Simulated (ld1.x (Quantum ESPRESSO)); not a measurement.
**Which change was made? (Te, PAW)**

Te (Z = 52), PAW, made with ld1.x (Quantum ESPRESSO) 7.5 (LDA (PZ), fully relativistic). Core [Ar] 3d10 4s2, reference 4p6 4d10 5s2 5p4. Waves: 5s (bound): rcut 1.30, rcutus 1.70 bohr; 5s channel at -0.05 Ry: rcut 1.30, rcutus 1.70 bohr; 4p (bound): rcut 1.45, rcutus 1.60 bohr; 5p (bound): rcut 1.45, rcutus 1.60 bohr; 4d (bound): rcut 1.25, rcutus 1.60 bohr; 4d channel at 0.3 Ry: rcut 1.25, rcutus 1.60 bohr; 4f channel at -0.1 Ry: rcut 1.65, rcutus 1.90 bohr; 4f channel at 1.95 Ry: rcut 1.65, rcutus 1.90 bohr. Local part: all-electron potential smoothed inside 1.35 bohr (lloc = -1). Core correction: a·sin(br)/r model core, default radius (ld1.x builds one for every PAW set, though the input has nlcc=.false.). Augmentation charge: PSQ, inside the norm-conserving radii.

Open shells are filled in proportion to 2j + 1 (rel_dist='average').

Cutoffs, loose and tight: the cutoffs (Ry, on a coarse ladder) from which the occupation-weighted sum of valence levels, in a spherical-Bessel basis at the reference potential, stays within 10 and 1 mRy of its value at 400 Ry. They do not see the model core or the augmentation charge, which bear on the density cutoff. Test errors are all-electron minus pseudo excitation energies from the reference, over the configurations 4p6 4d10 5s2 5p3; 4p6 4d10 5s2 5p2; 4p6 4d10 5s2 5p1; 4p6 4d10 5s1 5p4; 4p6 4d10 5s0 5p6; 4p6 4d10 5s1 5p5; 4p6 4d10 5s2 5p4.3; variants that change the core or the reference have their own tests.

The base gives: outcome: generated; bound ghosts: not determined; largest test error (meV): +4.1.

After one change the result is: outcome: failed: run_pseudo: Errors in PS-KS equation. Which change was it?
A. core [Kr] 4d10, valence charge 6; reference 5s2 5p4; waves now 5s (bound): rcut 1.20, rcutus 1.60 bohr; 5s channel at -0.05 Ry: rcut 1.20, rcutus 1.60 bohr; 5p (bound): rcut 2.10, rcutus 2.70 bohr; 5p channel at 2.5 Ry: rcut 2.10, rcutus 2.70 bohr; 5d channel at -0.1 Ry: rc 2.40 bohr; local potential the d channel; core correction Bessel-smoothed model core, default radius (core density twice the valence density)
B. functional PBE
C. local potential all-electron potential smoothed inside 1.90 bohr (lloc = -1)
D. all radii but the core radius scaled by about 1.38 (s 2.34, p 2.22, d 2.22, f 2.62 bohr, rcut 1.80/2.00/1.72/2.28); local potential all-electron potential smoothed inside 1.86 bohr (lloc = -1)

D. The others give: functional PBE → outcome: failed: find_q: problem finding q | local potential all-electron potential smoothed inside 1.90 bohr (lloc = -1) → outcome: generated; bound ghosts: not determined; largest test error (meV): -2.7 | core [Kr] 4d10, valence charge 6; reference 5s2 5p4; waves now 5s (bound): rcut 1.20, rcutus 1.60 bohr; 5s channel at -0.05 Ry: rcut 1.20, rcutus 1.60 bohr; 5p (bound): rcut 2.10, rcutus 2.70 bohr; 5p channel at 2.5 Ry: rcut 2.10, rcutus 2.70 bohr; 5d channel at -0.1 Ry: rc 2.40 bohr; local potential the d channel; core correction Bessel-smoothed model core, default radius (core density twice the valence density) → outcome: failed: new_paw_hamiltonian: negative rho.

Timing: 5 timed runs behind this (3 unconverged or failed) lasted 0.65 to 4.3 s of wall time each (median 1.5 s), on one thread (processor not recorded).
